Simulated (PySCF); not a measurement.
The second ionisation energy along the 6p block

All values are computed (PySCF 2.14, energy differences of UHF-based or UKS calculations, no spin-orbit coupling). Values in eV. The last column holds reference values (NIST; (s) semi-empirical, (t) theoretical, else measured). Unmarked ones compare directly (S terms, centres of terms, or small fine structure); those marked * lie between the lowest fine-structure levels and include a spin-orbit shift.

```tsv
element	configurations	UHF	LDA	PBE0	r2SCAN	SCS-MP2 (valence)	SCS-MP2 (valence and next inner shell)	reference
Tl (x2c-QZVPPall, spin-free X2C)	[Xe] 4f14 5d10 6s2 → [Xe] 4f14 5d10 6s1	18.352	20.956	20.183	20.360	19.040	20.396	20.428
Pb (x2c-QZVPPall, spin-free X2C)	[Xe] 4f14 5d10 6s2 6p1 → [Xe] 4f14 5d10 6s2	13.233	13.947	13.761	13.832	13.433	13.569	13.869
Bi (x2c-QZVPPall, spin-free X2C)	[Xe] 4f14 5d10 6s2 6p2 → [Xe] 4f14 5d10 6s2 6p1	15.328	16.006	15.842	15.927	15.570	15.726	16.703 *
Po (x2c-QZVPPall, spin-free X2C)	[Xe] 4f14 5d10 6s2 6p3 → [Xe] 4f14 5d10 6s2 6p2	17.486	18.060	17.949	18.075	17.760	17.921	19.3 ± 1.7 (s) *
At (x2c-QZVPPall, spin-free X2C)	[Xe] 4f14 5d10 6s2 6p4 → [Xe] 4f14 5d10 6s2 6p3	16.654	18.087	17.739	17.679	17.457	17.582	17.88 ± 0.02 (s) *
Rn (x2c-QZVPPall, spin-free X2C)	[Xe] 4f14 5d10 6s2 6p5 → [Xe] 4f14 5d10 6s2 6p4	18.839	20.176	19.865	19.808	19.652	19.801	18.99 ± 0.06 (t) *
```

For Bi, Po, At, Rn a determinant mixes LS terms or the coupling is close to jj, so these rows are model values.

"Valence" correlates the outer s and p shells and, in groups 3 to 12 and the f block, the outer d or f shell, open or full, or the next shell where the ion has no valence electron left; the wider scheme adds the next inner shell.
